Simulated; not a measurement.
`C[CH2][ZnH]` + `CNC` → `C[N](C)[ZnH]` + `CC` at 700 K and 1 bar (ligand exchange at a Zn–C bond).

Program: an electronic-structure code. Geometries: PBE0-D4/def2-TZVP. ΔE: electronic, gas phase. CCSD(T)/CBS is the MP2 limit (def2-TZVPP, def2-QZVPP) plus CCSD(T) − MP2 in def2-TZVPP, frozen cores. This one scheme is used for every species. Scalar relativity is left out up to krypton.

```
       species  CCSD(T)/CBS energy (Eh)  H − E (kJ/mol)  S (J/(mol·K))
 `C[CH2][ZnH]`              -1858.07157           243.2          385.1
         `CNC`               -135.00321           296.9          352.4
`C[N](C)[ZnH]`              -1913.37223           300.7          429.9
          `CC`                -79.71954           238.1          289.3
```

H − E and S are ideal-gas, rigid-rotor, harmonic terms from PBE0-D4/def2-TZVP. 1 Eh = 2625.50 kJ/mol, R = 8.31446 J/(mol·K).

Problem. By hand: ΔE, ΔH, ΔS and ΔG.

Solution. ΔE = (-1913.37223) + (-79.71954) − (-1858.07157) − (-135.00321) = -0.01699 Eh = -44.6 kJ/mol. Δ(H − E) = 300.7 + 238.1 − 243.2 − 296.9 = -1.3, so ΔH = -45.9 kJ/mol. ΔS = 429.9 + 289.3 − 385.1 − 352.4 = -18.3 J/(mol·K). ΔG = -45.9 − 700 × (-18.3)/1000 = -33.1 kJ/mol.

Problem. By hand: the equilibrium constant, and the temperature at which ΔG would vanish if ΔH and ΔS stayed fixed.

Solution. log₁₀ K = −ΔG/(RT ln 10) = 2.5. ΔG = 0 at ΔH/ΔS = 2508 K, far beyond where these terms or the molecules hold.

ΔH outweighs TΔS. A doubt of 5 kJ/mol in ΔE shifts log₁₀ K by 0.4 here. These are equilibria of isolated gas molecules and say nothing of rates. Largest T1 diagnostic: 0.015 (customary marks: 0.02 for closed shells, 0.045 for open ones).

Wall times of runs on species here (8 to 11 atoms): PBE0-D4/def2-TZVPP single point (4 runs), 0.65 to 2.6 s each on 2 to 4 threads; MP2/def2-QZVPP single point, 12 s on 2 threads; CCSD(T)/def2-TZVPP single point (2 runs), 6 to 26 s each on 2 threads; CCSD(T)/def2-QZVPP single point, 4.8 min on 2 threads. The processor was Arm Neoverse V2 (where recorded). Some hosts were shared, and the program was a development build.
